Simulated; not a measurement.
One elementary step

Start structure (C$_{2}$H$_{4}$BrF, singlet), relaxed at PBE0-D4/def2-TZVP:

Br1  (-1.943, -0.411, 1.000)
C2  (-0.602, 0.108, -0.324)
F3  (-0.743, -0.692, -1.414)
H4  (-0.874, 1.124, -0.608)
C5  (0.782, -0.012, 0.237)
H6  (0.898, 0.644, 1.100)
H7  (1.501, 0.279, -0.532)
H8  (0.981, -1.040, 0.541)
(Å)

The step: C₂H₄BrF (CC(F)Br) → C₂H₃F (C=CF) + HBr; bonds formed: Br1–H8; bonds broken: Br1–C2, C5–H8. Program: an electronic-structure code. Basis: def2-TZVPP and def2-QZVPP. Cores are frozen in the correlated methods. Filled d shells of the heavier atoms are correlated. The def2 sets are not built for correlating such inner shells, so the correlated values are less sure here. Extrapolation: Hartree–Fock as exp(−7.88 √X), correlation as X^−2.97. Energies below are by CCSD(T) at an estimated basis limit (MP2 extrapolated from triple and quadruple zeta, plus CCSD(T) − MP2 in triple zeta).

(1) What are the electronic barrier and the energy of the step, from the start structure to the end structure? (Judge from chemistry; the value comes from the calculation.)

No T1 diagnostic of these runs exceeds 0.022.

## Answers

(1) By the calculation: Barrier 240.2 kJ/mol; step energy 88.4 kJ/mol (uphill); reverse barrier, their difference, 151.8 kJ/mol. Barrier and step energy count from the start structure, the reverse barrier from the end structure.

The saddle point: One imaginary mode of 1208i cm⁻¹.
```json
{"pair": "Br1–H8", "start (Å)": "3.03", "saddle (Å)": "1.96", "end (Å)": "1.43"}
{"pair": "Br1–C2", "start (Å)": "1.96", "saddle (Å)": "2.85", "end (Å)": "3.93"}
{"pair": "C5–H8", "start (Å)": "1.09", "saddle (Å)": "1.23", "end (Å)": "2.31"}
```

Zero-point energy (harmonic, PBE0-D4): ZPE is 153.4 kJ/mol at the start and 135.7 kJ/mol at the saddle, so the barrier goes from 240.2 to 222.5 kJ/mol.

First-order rate constant out of the start structure at 498 K by transition-state theory, with harmonic vibrational free energies alone and no tunnelling: ΔA‡ = 220.0 kJ/mol, so k = (kB T/h) exp(−ΔA‡/kB T) ≈ 10^-10 s⁻¹ (an order of magnitude at best: rotation, the number of equivalent paths and anharmonicity are left out).

For scale, one of the runs: CCSD(T)/def2-TZVPP, 197 basis functions, launched by `dft run in.yaml --threads 4 --pin off --events-out ev --progress --plain --max-ram 9574MiB`. Hardware: 4 CPU threads of an Intel Xeon Platinum 8259CL, shared host. Wall time 64 s; peak host memory 2.6 GiB.
